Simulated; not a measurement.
Reaction (redistribution): `[NH2][In]([NH2])[Br]` + `C[O][Al]([F])[SH]` → `C[O][In]([NH2])[NH2]` + `[F][Al]([SH])[Br]`

Calculated with an electronic-structure code (gas phase, PBE0-D4/def2-TZVP geometries, no zero-point term in ΔE). CCSD(T)/CBS adds triple-zeta CCSD(T) − MP2 to the extrapolated MP2 energy (def2 sets, frozen cores). This one scheme is used for every species. DFT in def2-TZVPP. B3LYP here is the variant with VWN-RPA as its local correlation; programs differ in this. Elements past krypton have def2 core potentials. For Br, In outer-core shells are correlated without core-valence functions, which leaves a few kJ/mol of doubt a bond. Scalar relativity is left out up to krypton. Each species was taken in one conformer, which may not be the lowest.

`[NH2][In]([NH2])[Br]`:

```xyz
8

N     0.768   -1.551    0.705
In   -0.308    0.096    0.292
N    -0.494    1.029   -1.479
Br   -1.918    0.788    2.038
H     0.881   -1.744    1.691
H     1.663   -1.642    0.245
H    -0.922    1.943   -1.432
H     0.331    1.080   -2.060
```

`C[O][Al]([F])[SH]`:

```xyz
9

C    -0.304   -0.832   -1.568
O    -0.264    0.186   -0.610
Al    0.215    0.421    0.967
F     0.878   -0.792    1.861
S    -0.045    2.374    1.852
H     0.103   -1.776   -1.190
H    -1.338   -1.005   -1.883
H     0.274   -0.537   -2.449
H     0.481    1.962    3.020
```

`C[O][In]([NH2])[NH2]`:

Cartesian coordinates in Å:
```
C -1.499 1.601 0.186
O -0.363 1.100 0.831
In 0.645 -0.459 0.113
N 0.013 -1.176 -1.665
N 2.357 -0.846 1.098
H -1.305 1.908 -0.852
H -2.333 0.883 0.167
H -1.852 2.488 0.726
H 0.263 -2.129 -1.888
H -0.972 -1.048 -1.853
H 2.680 -1.803 1.082
H 2.366 -0.517 2.054
```

`[F][Al]([SH])[Br]`:

```xyz
5

F    -0.050   -2.089   -0.656
Al   -0.123   -0.581   -0.022
S     0.941    0.999   -1.034
Br   -1.308   -0.237    1.840
H     0.540    1.908   -0.128
```

| level | ΔE (kcal/mol) | difference from CCSD(T)/CBS |
| --- | --- | --- |
| PBE-D4 | 21.2 | -0.7 |
| r2SCAN-D4 | 23.0 | 1.1 |
| B3LYP-D4 | 24.0 | 2.1 |
| ωB97X-V | 23.2 | 1.3 |
| ωB97M-V | 23.5 | 1.6 |
| PBE | 21.5 | -0.4 |
| r2SCAN | 23.0 | 1.1 |
| PBE0 | 23.3 | 1.4 |
| B3LYP | 24.5 | 2.6 |
| CCSD/def2-TZVPP | 23.6 | 1.7 |
| CCSD(T)/def2-TZVPP | 22.7 | 0.8 |
| HF/def2-QZVPP | 28.1 | 6.2 |
| MP2/def2-QZVPP | 22.3 | 0.4 |
| HF/CBS(def2) | 28.0 | 6.1 |
| MP2/CBS(def2) | 22.0 | 0.1 |
| CCSD/CBS(def2) | 22.9 | 1.0 |
| CCSD(T)/CBS | 21.9 | 0 |

Largest T1 diagnostic among the species: 0.015.

From PBE to PBE0 (25 % exact exchange), in def2-TZVPP and without D4, ΔE moves by +1.8 kcal/mol. In def2-TZVPP, CCSD(T) changes the Hartree–Fock value by −5.5 kcal/mol (the triples alone add −1.0 kcal/mol) and MP2 changes it by −5.4 kcal/mol.

CCSD(T)/CBS has its own doubt, a few kJ/mol and more with outer-core shells, so smaller differences from it don't rank the levels.

Wall-clock times of runs on species here (5 to 12 atoms): PBE-D4/def2-TZVPP single point (4 runs), 1.3 to 9.5 s each on 2 to 4 threads; r2SCAN-D4/def2-TZVPP single point (4 runs), 2.1 to 26 s each on 2 to 4 threads; wB97X-V/def2-TZVPP single point (4 runs), 6 to 25 s each on 2 to 4 threads; MP2/def2-QZVPP single point (2 runs), 13 to 29 s each on 4 threads; CCSD(T)/def2-QZVPP single point (2 runs), 15 s to 2.1 min each on one NVIDIA H100 GPU, with 2 threads; PBE0-D4/def2-TZVP vibrational analysis (2 runs), 78 s to 3.6 min each on 4 threads. They ran on AMD EPYC 7R13 or Arm Neoverse V1 (where recorded). Some hosts and some GPUs were shared, so the times are rough. The program was a development build.
